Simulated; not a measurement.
Reactions of C$_{3}$H$_{8}$BNSi (`BC(=C)N1C[SiH2]1`).

Program: an electronic-structure code. Geometries: PBE0-D4/def2-TZVP. ΔE: electronic, gas phase. CCSD(T)/CBS is the MP2 limit (def2-TZVPP, def2-QZVPP) plus CCSD(T) − MP2 in def2-TZVPP, frozen cores. This one scheme is used for every species, atoms too. Functionals use def2-TZVPP. B3LYP here is the variant with VWN-RPA as its local correlation; programs differ in this. No spin–orbit coupling; open shells (•) take unrestricted orbitals. Spin–orbit coupling would lower the free atoms: a little for B, C, Si. One conformer a species, not always the lowest.

| reaction | CCSD(T)/CBS(def2) (kJ/mol) |
| --- | --- |
| `BC(=C)N1C[SiH2]1` → `BC(C)([SiH3])C#N` | -120 |
| `BC(=C)N1C[SiH2]1` + disilane → `BC(=C)[SiH2][SiH3]` + `C1N[SiH2]1` | -28 |
| `BC(=C)N1C[SiH2]1` + H₂S → `BC(=C)S` + `C1N[SiH2]1` | ? |
| `BC(=C)N1C[SiH2]1` → B• + 3 C• + 8 H• + N• + Si• | 5270 |

Fill in the missing values. (Estimate.)

The calculation gave: `BC(=C)N1C[SiH2]1` + H₂S → `BC(=C)S` + `C1N[SiH2]1`: +5.4 kJ/mol.

Largest T1 diagnostic: 0.014, for B•.

Wall times of runs on species here (3 to 14 atoms): PBE0-D4/def2-TZVPP single point (7 runs), 0.25 to 5.5 s each; PBE0-D4/def2-TZVP vibrational analysis (5 runs), 2.9 s to 6.5 min each. They ran on 2 to 4 threads of Arm Neoverse V1 or Arm Neoverse V2 (where recorded). Some hosts were shared, so the times are rough. The program was a development build.
